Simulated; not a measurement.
Results of a calculation; reference values are marked as such.
Q: The mean radii <r> (bohr) of the occupied orbitals of an atom or ion are listed with their occupations. Code: a radial shooting solver on a logarithmic mesh with Libxc functionals. Model: scalar-relativistic Kohn-Sham, LDA (Slater exchange, Perdew-Wang correlation), spin-polarised, spherical densities, finite nucleus; Fermi nuclear charge, rms radius of each element as measured or else 0.836 A^(1/3) + 0.57 fm.

| orbital | occ. | <r> |
|---|---|---|
| 1s | 2 | 0.01457 |
| 2s | 2 | 0.06124 |
| 2p | 6 | 0.05641 |
| 3s | 2 | 0.1580 |
| 3p | 6 | 0.1612 |
| 3d | 10 | 0.1463 |
| 4s | 2 | 0.3442 |
| 4p | 6 | 0.3690 |
| 4d | 10 | 0.3844 |
| 4f | 14 | 0.3877 |
| 5s | 2 | 0.7313 |
| 5p | 6 | 0.8254 |
| 5d | 10 | 0.9962 |
| 6s | 2 | 1.672 |
| 6p | 6 | 2.096 |
| 7s | 2 | 4.681 |

Name the element and its charge. Open shells, if any, are filled with parallel spins first.

A: Z = 88, radium, charge 0: Ra in [Rn] 7s2. The 1s radius gives Z: for a bare nucleus <r> = (2 gamma + 1)/(2Z) with gamma = sqrt(1 - (Z/c)^2), 0.01439 bohr for Z = 88, and screening makes it slightly larger (0.01457 here). The occupations add up to 88, and the charge is Z minus that.

Timing: the run behind this took 0.39 s of wall time on one thread (processor not recorded).
